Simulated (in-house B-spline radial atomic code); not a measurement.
A calculation on No III (No2+) (an excited or competing configuration): its settings, and results tabulated from the run. Computed with a radial B-spline atomic code at the basis-set limit: Dirac-Hartree-Fock, average of configuration, Fermi nucleus of rms radius 5.89892 fm.

Command:
```bash
python run_scf.py task.json out
```
Settings (nuclear radius in fm, mass in u):
```
Z                102
configuration    [Xe] 4f14 5d9 5f14 6s2 6p6 6f1
hamiltonian      dirac
method           hf
spin_polarised   False
nucleus          fermi
rms_radius       5.89892
atomic_mass      259.101
speed_of_light   137.035999084
```

Output (hartree, bohr):
```
 radial grid: 80 intervals, B-splines of order 8, outer radius 60 bohr

 iter        energy (Eh)    residual
    1      -36730.077216    2.66e+00
    2      -36733.679209    2.20e-01
    3      -36733.893544    8.31e-02
    4      -36733.916632    3.33e-02
    5      -36733.919530    7.35e-03
    6      -36733.919845    9.10e-04
    7      -36733.919851    1.22e-04
    8      -36733.919851    7.51e-05
    9      -36733.919851    7.70e-06
   10      -36733.919851    2.72e-07

 total energy                    -36733.91985
 kinetic                           47939.5825
 electron-nucleus                 -97518.4631
 electron-electron                 12844.9607

 first-order corrections (not in the total)
   Gaunt                            61.6389
   retardation                      -6.3999
   frequency dependence             -1.6567
   self-energy                      54.0046
   Uehling                         -16.0261
   Wichmann-Kroll                    0.9474
   recoil                            0.0415

 orbital      occ     eigenvalue          <r>       <r^2>       <1/r>       <r^4>       r_max    small
 1s1/2      2.000     -5527.9003    0.0116198 0.000192864     149.405  1.1082e-07    0.006638  1.63e-01
 2s1/2      2.000     -1084.0310    0.0478266  0.00278747     38.7711 1.41765e-05     0.04112  3.92e-02
 2p1/2      2.000     -1048.5729    0.0381046  0.00187149     38.8091 7.83146e-06     0.02836  3.95e-02
 2p3/2      4.000      -809.9888    0.0497599  0.00302268     25.7009 1.80478e-05     0.03866  3.18e-02
 3s1/2      2.000      -286.5685     0.125236   0.0181314     13.9043 0.000503132      0.1169  1.37e-02
 3p1/2      2.000      -270.2703     0.116931   0.0161107     13.8235 0.000418627      0.1075  1.37e-02
 3p3/2      4.000      -213.3474     0.137675   0.0220881     10.3509 0.000766585      0.1275  1.14e-02
 3d3/2      4.000      -188.2987     0.118161   0.0163996     10.2324 0.000474724     0.09737  1.13e-02
 3d5/2      6.000      -177.6074     0.124084    0.017958      9.6151 0.000559119      0.1025  1.07e-02
 4s1/2      2.000       -79.7637     0.269896   0.0823933      5.9462  0.00970063      0.2591  5.13e-03
 4p1/2      2.000       -72.1131     0.266725   0.0811428     5.83988  0.00962457      0.2543  5.04e-03
 4p3/2      4.000       -56.3520     0.304891    0.105667     4.68414   0.0162005      0.2913  4.22e-03
 4d3/2      4.000       -44.3720     0.298586    0.102731      4.5011   0.0161543      0.2782  3.98e-03
 4d5/2      6.000       -41.5918     0.309593    0.110212     4.28331   0.0185208      0.2885  3.79e-03
 5s1/2      2.000       -19.8866     0.549446    0.337565     2.67935    0.159094      0.5263  1.76e-03
 5p1/2      2.000       -16.6047     0.565197    0.358885     2.56816    0.183149      0.5362  1.66e-03
 5p3/2      4.000       -12.4788     0.644062    0.465729     2.13298    0.309277      0.6084  1.35e-03
 4f5/2      6.000       -25.8300     0.291226   0.0983014     4.04456   0.0165897      0.2401  3.43e-03
 4f7/2      8.000       -25.0572     0.296435    0.101692     3.96307   0.0176822      0.2445  3.35e-03
 5d3/2      3.600        -7.6821     0.702079     0.56033     1.91495    0.473927       0.642  1.13e-03
 5d5/2      5.400        -7.0562     0.729222    0.604356     1.82723    0.552444       0.665  1.06e-03
 5f5/2      6.000        -1.5603     0.971427     1.13039     1.35481      2.4856       0.769  6.19e-04
 5f7/2      8.000        -1.4597      1.00205     1.20723     1.31376     2.88365      0.7853  5.88e-04
 6s1/2      2.000        -3.7455      1.20868     1.63504     1.12051     3.86594       1.103  4.36e-04
 6p1/2      2.000        -2.6496      1.31957     1.95801     1.01605     5.67281       1.182  3.67e-04
 6p3/2      4.000        -1.9211       1.5702     2.77154    0.822069     11.4391       1.389  2.54e-04
 6f5/2      0.429        -0.2805      6.03243     40.4277    0.189588      2390.8       5.365  1.03e-05
 6f7/2      0.571        -0.2801      6.04604     40.6035    0.189652     2409.12       5.378  1.06e-05

 Slater integrals (Eh)
   F0(5d3/2,5d3/2)               1.279679
   F2(5d3/2,5d3/2)               0.674889
   F0(5d3/2,5d5/2)               1.255050
   F2(5d3/2,5d5/2)               0.661387
   G2(5d3/2,5d5/2)               0.658285
   G4(5d3/2,5d5/2)               0.449702
   F0(5d3/2,6f5/2)               0.188191
   F2(5d3/2,6f5/2)               0.007109
   G1(5d3/2,6f5/2)               0.002375
   G3(5d3/2,6f5/2)               0.001560
   F0(5d3/2,6f7/2)               0.188081
   F2(5d3/2,6f7/2)               0.007387
   G3(5d3/2,6f7/2)               0.001844
   G5(5d3/2,6f7/2)               0.001348
   F0(5d5/2,5d5/2)               1.232188
   F2(5d5/2,5d5/2)               0.650936
   F4(5d5/2,5d5/2)               0.444390
   F0(5d5/2,6f5/2)               0.188126
   F2(5d5/2,6f5/2)               0.007488
   F4(5d5/2,6f5/2)               0.001755
   G1(5d5/2,6f5/2)               0.002318
   G3(5d5/2,6f5/2)               0.001541
   G5(5d5/2,6f5/2)               0.001134
   F0(5d5/2,6f7/2)               0.188007
   (list cut)
```

Run time, properties included: 2 s on 1 thread of Arm Neoverse V1, with other jobs on the host.

For the Dirac Hamiltonian the kinetic term is c α·p + (β - 1)c².
